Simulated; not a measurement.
A set of 12 reactions (redistribution), with CCSD(T)/CBS values in kJ/mol:

| reaction | ΔE |
| --- | --- |
| `N[Si@@H]1C[Si@H]1[SiH3]` + `[SiH3]N[SiH2]Cl` → `N[SiH]1C[SiH2]1` + `[SiH3][SiH2]N[SiH2]Cl` | 17.2 |
| `O[Si](F)(Cl)Cl` + `C=CCO[SiH3]` → `C=C[Si](O)(Cl)Cl` + `FCO[SiH3]` | 156.4 |
| `B[Se]CC` + `BN(C)CC` → `BCN(B)C` + `CC[Se]C` | 110.4 |
| `C[N](C)[AlH][NH2]` + `O=[CH][AlH][F]` → `C[N](C)[AlH][F]` + `[NH2][AlH][CH]=O` | -15.1 |
| `[NH2][AlH][CH2][GeH3]` + `F[SiH]([SiH3])S` → `F[SiH](S)[GeH3]` + `[NH2][AlH][CH2][SiH3]` | -28.7 |
| `C[N](C)[Hf]([SeH])([N](C)C)[N](C)C` + `[NH2][Ga]([F])[SH]` → `C[N](C)[Hf]([F])([SeH])[N](C)C` + `C[N](C)[Ga]([NH2])[SH]` | -57.0 |
| `CC[SiH2][SiH2]F` + `C[SiH2][Al]([F])[F]` → `C[SiH2][SiH2][SiH2]F` + `C[CH2][Al]([F])[F]` | -5.1 |
| `O[Si](F)(Cl)Cl` + `CS[SiH2][GeH3]` → `CS[Si](F)(Cl)Cl` + `O[SiH2][GeH3]` | 26.7 |
| `C=CB[SeH]` + `BC#C` → `C#C[SeH]` + `BBC=C` | 200.4 |
| `N[Si](N)(F)Cl` + `NBO` → `N[SiH](F)Cl` + `NB(N)O` | 7.7 |
| `C[NH][Al]([OH])[F]` + `ClCC=[Se]` → `[OH][Al]([F])[CH2]Cl` + `CNC=[Se]` | 19.7 |
| `O[Si](F)(Cl)Cl` + `O[SiH2][SiH](Cl)Cl` → `O[SiH2][Si](O)(Cl)Cl` + `F[SiH](Cl)Cl` | 1.7 |

Isolated molecules relaxed with PBE0-D4/def2-TZVP; ΔE leaves out vibrations. CCSD(T)/CBS adds triple-zeta CCSD(T) − MP2 to the extrapolated MP2 energy (def2 sets, frozen cores). This one scheme is used for every species. Functionals use def2-TZVPP. def2 core potentials past Kr. For Ga, Ge, Hf, Se outer-core shells are correlated without core-valence functions, which leaves a few kJ/mol of doubt a bond. Scalar relativity is left out up to krypton. One conformer a species, not always the lowest. Close contacts that the SMILES don't draw, and that count in the energies: Cl···Al 2.59 Å in `[OH][Al]([F])[CH2]Cl`.

Q: Give the mean, mean absolute and largest difference (level minus CCSD(T)/CBS, kJ/mol) for: PBE-D4, r2SCAN-D4, PBE0-D4, ωB97M-V, B2PLYP, PBE, PBE0, HF/def2-TZVPP, CCSD/def2-TZVPP, CCSD(T)/def2-TZVPP, HF/def2-QZVPP, MP2/def2-QZVPP, SCS-MP2/def2-QZVPP, HF/CBS(def2). (An estimate is asked.)

A: Computed: 
```tsv
level	mean	mean absolute	largest
PBE-D4	-5.2	5.3	-26.3
r2SCAN-D4	-3.2	3.8	-24.8
PBE0-D4	-4.2	4.2	-22.1
ωB97M-V	-4.1	4.2	-15.2
B2PLYP	-1.7	2.2	-7.2
PBE	-5.0	5.4	-25.5
PBE0	-4.1	4.3	-21.5
HF/def2-TZVPP	-1.4	3.7	-15.5
CCSD/def2-TZVPP	0.1	1.9	-4.9
CCSD(T)/def2-TZVPP	0.4	1.4	6.6
HF/def2-QZVPP	-1.2	4.2	-16.5
MP2/def2-QZVPP	1.0	2.0	4.8
SCS-MP2/def2-QZVPP	0.6	2.3	6.4
HF/CBS(def2)	-1.1	4.3	-16.7
```

The largest T1 diagnostic in the set is 0.016, for `CNC=[Se]` (customary mark 0.02).

CCSD(T)/CBS is a level of theory with its own doubt, and the functionals carry their triple-zeta basis error, so these figures describe this set and don't rank the functionals.

Wall times of runs on species here (5 to 30 atoms): PBE-D4/def2-TZVPP single point (46 runs), 1.4 to 12 s each on 2 to 11 threads, plus one NVIDIA H100 GPU for 6 of the runs; B97M-V/def2-TZVPP single point (34 runs), 3.8 to 23 s each on 2 to 11 threads, plus one NVIDIA H100 GPU for 3 of the runs; CCSD(T)/def2-QZVPP single point (2 runs), 6.5 to 43 s each on one NVIDIA H100 GPU, with 2 threads; PBE0-D4/def2-TZVP vibrational analysis (31 runs), 39 s to 17 min each on 2 to 4 threads, plus one NVIDIA H100 GPU for one of the runs. They ran on various AMD EPYC, Arm Neoverse and Intel Xeon processors (where recorded). Some hosts and some GPUs were shared, and the program was a development build.
